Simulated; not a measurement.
Species: I VI. Configuration: [Kr] 4d10 5s1 5p1 (not the ground configuration). Method: scalar-relativistic Kohn-Sham, BLYP, spin-polarised, spherical densities, finite nucleus; open shells are filled with parallel spins first (spin-orbit coupling, left out, can overturn this in heavy ions); Fermi nuclear charge, rms radius 4.75 fm; computed with a radial shooting solver on a logarithmic mesh with Libxc functionals.

Normalised radial functions P(r) = r R(r), r in bohr:

r         4s down  5p down
0.003336   0.1720   0.0042
0.003821   0.1894   0.0053
0.004413   0.2087   0.0069
0.005056   0.2275   0.0087
0.005839   0.2476   0.0111
0.00669    0.2660   0.0140
0.007665   0.2833   0.0177
0.008852   0.2993   0.0225
0.01014    0.3109   0.0281
0.01171    0.3179   0.0353
0.01342    0.3178   0.0437
0.0155     0.3084   0.0544
0.01775    0.2885   0.0663
0.02034    0.2561   0.0801
0.02349    0.2060   0.0968
0.02691    0.1425   0.1142
0.03108    0.0581   0.1338
0.03561   -0.0364   0.1526
0.04113   -0.1481   0.1713
0.04712   -0.2581   0.1857
0.05398   -0.3630   0.1947
0.06234   -0.4552   0.1950
0.07142   -0.5093   0.1834
0.08249   -0.5149   0.1552
0.0945    -0.4581   0.1118
0.1091    -0.3247   0.0477
0.125     -0.1328  -0.0269
0.1433     0.1067  -0.1089
0.1654     0.3776  -0.1928
0.1895     0.6044  -0.2556
0.2189     0.7578  -0.2885
0.2508     0.7742  -0.2747
0.2896     0.6254  -0.2046
0.3318     0.3312  -0.0887
0.3802    -0.0741   0.0614
0.4391    -0.5495   0.2295
0.503     -0.9561   0.3630
0.5809    -1.2579   0.4405
0.6656    -1.3729   0.4273
0.7686    -1.3103   0.3117
0.8806    -1.1169   0.1186
1.009     -0.8560  -0.1266
1.165     -0.5750  -0.3987
1.335     -0.3523  -0.6226
1.542     -0.1843  -0.7845
1.766     -0.0874  -0.8437
2.04      -0.0339  -0.8040
2.337     -0.0117  -0.6875
2.677     -0.0034  -0.5268
3.092     -0.0007  -0.3498
3.543     -0.0001  -0.2078
4.091     0.0000  -0.1022
4.687     0.0000  -0.0443
5.413     0.0000  -0.0150
6.202     0.0000  -0.0044

4s down: eigenvalue -240.09 eV, 3 radial nodes at r = 0.0339, 0.135, 0.371 bohr, <r> = 0.738 bohr, 90 % of the charge inside 1.06 bohr. 5p down (empty): eigenvalue -55.296 eV, 3 radial nodes at r = 0.119, 0.360, 0.943 bohr, <r> = 1.96 bohr, 90 % of the charge inside 2.80 bohr.

Time and hardware: the calculation behind this took 0.31 s of wall time on one thread (processor not recorded).
